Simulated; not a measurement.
C4H10W⁺, that is W(CH)Me3 with one electron fewer. Total charge 1; doublet. Geometry PBE-D4/def2-SVP; atoms count from 1.

Cartesian coordinates in Å:
```
W -0.085 -0.059 0.213
C -0.600 0.209 1.955
H -0.902 0.403 3.000
C -0.299 -2.041 -0.352
H -0.008 -2.195 -1.416
H -1.369 -2.323 -0.209
H 0.350 -2.661 0.311
C 1.853 0.650 0.156
H 2.184 0.674 -0.909
H 2.489 -0.081 0.713
H 1.986 1.649 0.624
C -1.228 1.282 -0.863
H -1.255 2.307 -0.437
H -2.271 0.880 -0.874
H -0.844 1.307 -1.911
```

In the def2 sets W takes a core potential; there is no spin–orbit coupling. No other spin state of charge 1 was run.

Problem. Estimate the Mulliken populations from the PBE0/def2-TZVP orbitals of the program.

Solution. 
```tsv
atom	charge (e)	spin (α − β)	d electrons
W1	1.13	0.16	3.96
C2	-0.22	0.75	–
H3	0.24	-0.02	–
C4	-0.67	0.07	–
H5	0.21	0.00	–
H6	0.21	0.01	–
H7	0.21	0.00	–
C8	-0.68	0.01	–
H9	0.20	0.00	–
H10	0.21	0.01	–
H11	0.21	0.00	–
C12	-0.68	0.01	–
H13	0.21	0.00	–
H14	0.21	0.01	–
H15	0.20	0.00	–
```
Mulliken values and Mayer orders depend strongly on the basis.

Problem. Where does the spin sit?

Solution. Summed by element: W 0.16, C 0.84, H 0.00, of 1 unpaired in all. Largest on single atoms: C2 0.75, W1 0.16, C4 0.07.

Problem. And the Mayer bond orders between bonded heavy atoms (over 0.3)?

Solution. W1–C2 2.17 (1.84 Å); W1–C4 1.06 (2.07 Å); W1–C8 1.08 (2.06 Å); W1–C12 1.08 (2.06 Å).
